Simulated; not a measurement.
Species: Fl. Configuration: [Rn] 5f14 6d10 7s2 7p2 (a chosen configuration; the ground configuration is not known). Calculated with a radial shooting solver on a logarithmic mesh with Libxc functionals: scalar-relativistic Kohn-Sham, PBE, spin-polarised, spherical densities, finite nucleus; open shells are filled with parallel spins first (spin-orbit coupling, left out, can overturn this in heavy ions); Fermi nuclear charge, rms radius 6.1 fm (estimated from 0.836 A^(1/3) + 0.57 fm).

Local quantities along the radius. ELF = 1/(1 + alpha^2) is the electron localisation function; alpha = (tau - tau_W)/tau_unif compares the Pauli kinetic energy density with that of the uniform gas (summed over spins); s = |grad rho|/(2 (3 pi^2)^(1/3) rho^(4/3)) is the reduced gradient; -r V(r) is the screened charge that the Kohn-Sham potential of spin up presents (atomic units). tau is taken from the large components.

r (bohr),ELF,alpha,s,-r V(r)
0.0004402,1.000,0.009380,1.387,113.7
0.0005166,1.000,0.01042,1.285,113.6
0.0006111,1.000,0.01174,1.189,113.5
0.0007172,1.000,0.01326,1.106,113.4
0.0008416,1.000,0.01513,1.034,113.2
0.0009876,1.000,0.01743,0.9697,113.1
0.001168,1.000,0.02048,0.9121,112.9
0.001371,0.999,0.02422,0.8661,112.7
0.001609,0.999,0.02907,0.8283,112.5
0.001888,0.999,0.03550,0.7985,112.2
0.002233,0.998,0.04472,0.7756,111.9
0.002621,0.997,0.05702,0.7618,111.5
0.003076,0.994,0.07456,0.7556,111.1
0.003609,0.990,0.1003,0.7568,110.7
0.00427,0.980,0.1414,0.7656,110.1
0.005011,0.961,0.2026,0.7796,109.4
0.00588,0.918,0.2989,0.7957,108.7
0.0069,0.832,0.4496,0.8070,107.9
0.008162,0.678,0.6893,0.7997,106.9
0.009579,0.504,0.9921,0.7551,105.8
0.01124,0.376,1.288,0.6581,104.6
0.01319,0.333,1.416,0.5192,103.2
0.0156,0.382,1.273,0.3794,101.6
0.01831,0.503,0.9937,0.3016,99.83
0.02149,0.642,0.7473,0.2886,97.88
0.02522,0.733,0.6034,0.3226,95.70
0.02983,0.755,0.5690,0.3856,93.14
0.03501,0.697,0.6593,0.4493,90.44
0.04108,0.551,0.9032,0.4824,87.47
0.04821,0.392,1.246,0.4324,84.21
0.05703,0.355,1.349,0.2917,80.50
0.06692,0.472,1.058,0.1974,76.73
0.07853,0.632,0.7635,0.2132,72.69
0.09216,0.694,0.6634,0.2977,68.38
0.109,0.608,0.8025,0.3943,63.62
0.1279,0.415,1.186,0.4002,58.88
0.1501,0.345,1.378,0.2581,54.02
0.1762,0.496,1.008,0.1605,49.16
0.2084,0.674,0.6958,0.2272,44.05
0.2446,0.687,0.6753,0.3673,39.27
0.287,0.520,0.9613,0.4986,34.64
0.3368,0.308,1.500,0.4474,30.18
0.3984,0.382,1.273,0.2243,25.80
0.4676,0.601,0.8145,0.2150,21.86
0.5487,0.646,0.7408,0.3252,18.14
0.6439,0.557,0.8919,0.4317,14.78
0.7617,0.449,1.107,0.4742,11.73
0.8939,0.445,1.117,0.4533,9.298
1.049,0.517,0.9668,0.4527,7.273
1.231,0.564,0.8795,0.5035,5.596
1.456,0.551,0.9031,0.5896,4.187
1.709,0.511,0.9789,0.6894,3.158
2.005,0.470,1.062,0.8105,2.395
2.353,0.435,1.139,0.9554,1.844
2.784,0.413,1.191,1.120,1.432
3.267,0.419,1.178,1.281,1.153
3.834,0.438,1.133,1.489,0.9390
4.499,0.427,1.159,1.830,0.7514
5.322,0.346,1.374,2.438,0.5926
6.245,0.216,1.905,3.421,0.5031
7.329,0.094,3.105,5.175,0.4502
8.6,0.027,6.011,8.554,0.3762
10.17,0.005,14.80,16.03,0.2618
11.94,0.001,43.45,32.22,0.1574

On this mesh the ELF has minima near r = 0.013, 0.057, 0.15, 0.34, 0.89 bohr, which separate the shells, and maxima near 0.030 (0.76), 0.092 (0.69), 0.24 (0.69), 0.55 (0.65), 1.2 (0.56), 3.8 (0.44).

Self-consistent cycle (total energy in hartree, residual of the potential): 1: -49233.10164, 2e+01; 2: -49236.08483, 1e+01; 3: -49232.03637, 2e+00; 4: -49230.82820, 2e-01; 5: -49230.81865, 2e-02; 6: -49230.82649, 3e-03; 7: -49230.82694, 4e-04; 8: -49230.82700, 4e-04; 9: -49230.82700, 2e-05; 10: -49230.82700, 5e-05; 11: -49230.82700, 3e-06; 12: -49230.82700, 1e-07; 13: -49230.82700, 6e-08; 14: -49230.82700, 2e-09.

Cost: the calculation behind this took 0.42 s of wall time on one thread of AMD EPYC 7R43. The host was shared, so the time is rough.
